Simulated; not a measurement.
Cu(IH)(SH) (C3H5CuN2S), 12 atoms. Hardware: 4 threads of Arm Neoverse V2 on a shared host.

The 6-31G sets use Cartesian d functions. Correlated methods freeze 19 core orbitals.

(1) How many basis functions does each of these runs have, and roughly what does it cost? PBE0-D4/def2-TZVP, charge 0 triplet at the geometry of the charge 0 singlet, energy; r2SCAN-D4/def2-TZVP, charge 0 triplet at the geometry of the charge 0 singlet, energy, from earlier orbitals; PBE-D4/def2-TZVPD, charge -1 doublet at the geometry of the charge 0 singlet, energy, from earlier orbitals; PBE0-D4/def2-SVP, charge 0 singlet, energy with a search over starts; ωB97X-V/def2-TZVP, charge 0 singlet, energy, from earlier orbitals; B3LYP-D4/6-31G, charge 0 singlet, energy; PBE0-D4/def2-TZVPD, charge 0 singlet, energy, from earlier orbitals; PBE-D4/def2-SVP, charge 0 singlet, energy, from earlier orbitals; PBE0-D4/def2-TZVPD, charge -1 doublet at the geometry of the charge 0 singlet, energy; B2PLYP/def2-TZVP, charge 0 singlet, energy, from earlier orbitals; B97M-V/def2-TZVP, charge 0 singlet, energy, from earlier orbitals; HF/6-31G, charge 0 singlet, energy.

Answers

(1) Other jobs shared the machine, so times can vary by a factor of up to 3. A dash marks memory too small to be measured apart from the calling script's.

| run | functions | fitting or Cholesky vectors | wall time | peak host memory (GiB) |
| --- | --- | --- | --- | --- |
| HF/6-31G, charge 0 singlet, energy | 97 | 1229 | 0.75 s | – |
| B3LYP-D4/6-31G, charge 0 singlet, energy | 97 | 1229 | 1.6 s | – |
| PBE-D4/def2-SVP, charge 0 singlet, energy, from earlier orbitals | 144 | 1697 | 1.9 s | – |
| PBE0-D4/def2-SVP, charge 0 singlet, energy with a search over starts | 144 | 1492 | 3.2 s | – |
| PBE0-D4/def2-TZVPD, charge 0 singlet, energy, from earlier orbitals | 324 | 1998 | 9.5 s | 1.4 |
| B2PLYP/def2-TZVP, charge 0 singlet, energy, from earlier orbitals | 267 | 1940 | 10 s | 0.88 |
| ωB97X-V/def2-TZVP, charge 0 singlet, energy, from earlier orbitals | 267 | 1872 | 14 s | 1.2 |
| B97M-V/def2-TZVP, charge 0 singlet, energy, from earlier orbitals | 267 | 1784 | 16 s | – |
| PBE-D4/def2-TZVPD, charge -1 doublet at the geometry of the charge 0 singlet, energy, from earlier orbitals | 324 | 1897 | 17 s | 0.75 |
| r2SCAN-D4/def2-TZVP, charge 0 triplet at the geometry of the charge 0 singlet, energy, from earlier orbitals | 267 | 1784 | 18 s | – |
| PBE0-D4/def2-TZVP, charge 0 triplet at the geometry of the charge 0 singlet, energy | 267 | 1883 | 81 s | 1.2 |
| PBE0-D4/def2-TZVPD, charge -1 doublet at the geometry of the charge 0 singlet, energy | 324 | 1998 | 1.8 min | 1.7 |
